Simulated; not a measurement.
Rn44+, 42 electrons, occupied as [Kr] 4d6 (the NIST ground configuration). All-electron calculation, scalar-relativistic Kohn-Sham, r2SCAN, spin-polarised, spherical densities, finite nucleus; open shells are filled with parallel spins first (spin-orbit coupling, left out, can overturn this in heavy ions); meta-GGA in the generalised Kohn-Sham scheme; Fermi nuclear charge, rms radius 5.6915 fm. Program: a radial shooting solver on a logarithmic mesh with Libxc functionals. Some entries of the table are withheld. Estimate them.

| orbital | occ. | eigenvalue (Ry) | <r^2> (bohr^2) |
|---|---|---|---|
| 1s up | 1 | -7403.474 | 0.0003154 |
| 1s down | 1 | -7403.473 | 0.0003154 |
| 2s up | 1 | -1474.878 | 0.004750 |
| 2s down | 1 | -1474.291 | 0.004748 |
| 2p up | 3 | -1273.844 | 0.004118 |
| 2p down | 3 | -1273.365 | 0.004116 |
| 3s up | 1 | -473.6569 | 0.02990 |
| 3s down | 1 | -473.5296 | 0.02988 |
| 3p up | 3 | -416.3514 | 0.03118 |
| 3p down | 3 | -416.1741 | 0.03114 |
| 3d up | 5 | -362.4568 | 0.02570 |
| 3d down | 5 | -362.0482 | 0.02569 |
| 4s up | 1 | -210.5761 | 0.1227 |
| 4s down | 1 | -209.3200 | 0.1229 |
| 4p up | 3 | -189.7497 | 0.1341 |
| 4p down | 3 | -188.5190 | 0.1345 |
| 4d up | 5 | -168.2877 | (1) |
| 4d down | 1 | -167.0408 | (2) |
| 5s up | 0 | -116.5412 | 0.3680 |
| 5s down | 0 | -115.8083 | 0.3706 |
| 5p up | 0 | -107.2983 | 0.4063 |
| 5p down | 0 | -106.6044 | 0.4098 |

Answer. 
(1) 4d up <r^2> (bohr^2): 0.1350
(2) 4d down <r^2> (bohr^2): 0.1354

Cost: the calculation behind this needed 0.22 s (wall time) on one thread (processor not recorded).
